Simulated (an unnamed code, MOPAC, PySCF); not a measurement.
Torsion Cl3–B2–Se4–H5 in BClFHSe (SMILES FB(Cl)[SeH]); at each angle all else is relaxed with GFN2-xTB, and the levels are single points there.
Geometry at 0° (charge 0, multiplicity 1):
```xyz
5

F     -0.967     1.319    -0.162
B     -0.616     0.082     0.137
Cl    -1.777    -1.169    -0.041
Se     1.177    -0.198     0.750
H      1.089    -1.623     0.939
```

On the grid 0° to 330°, 90° is the highest and 0° the lowest point at MP2/CBS(def2-TZVPP, def2-QZVPP) + ΔCCSD(T)/def2-TZVPP.

Correlated levels freeze the cores. Filled d and f shells under p-block atoms count as core. CBS(a, b) extrapolates the correlation energy as X⁻³ and adds the Hartree–Fock energy of set b. Rows in 6-31G*, LANL2DZ, STO-3G carry no dispersion term and start afresh at each structure (6-31G* with six Cartesian d functions); the Pople sets are all-electron and without relativity. MP2/6-31G* freezes PySCF's default core, which leaves 3d correlated. LANL2DZ brings its own core potentials from Na on. The state reached by AM1, PM3, PM6, PM7 isn't checked; PM7 holds dispersion and hydrogen-bond terms.

The values were computed with the unnamed code with Gaussian orbitals; MOPAC for AM1, PM3, PM6, PM7 (differences of heats of formation); PySCF for 6-31G* rows, LANL2DZ rows, STO-3G rows, the dispersion terms. Values without a source in brackets are computed.

Other levels give for the energy at 90° less that at 0°: PBE/def2-TZVPP 462.9; B3LYP/def2-TZVPP 450.8; B3LYP-D3(BJ)/def2-TZVPP 456.5; wB97M-V/def2-TZVPP 435.7; MP2/CBS(def2-TZVPP, def2-QZVPP) + ΔCCSD(T)/def2-TZVPP 445.5 meV.

Common cheap choices:

```csv
level,energy at 90° less that at 0° (meV),"less 445.5 (MP2/CBS(def2-TZVPP, def2-QZVPP) + ΔCCSD(T)/def2-TZVPP)"
AM1,339.7,-105.8
PM3,361.9,-83.6
PM6,-1647.7,-2093.2
PM7,242.3,-203.2
HF/STO-3G,515.9,70.4
B3LYP/LANL2DZ,523.9,78.4
M06-2X/6-31G*,453.3,7.9
MP2/6-31G*,467.1,21.6
```
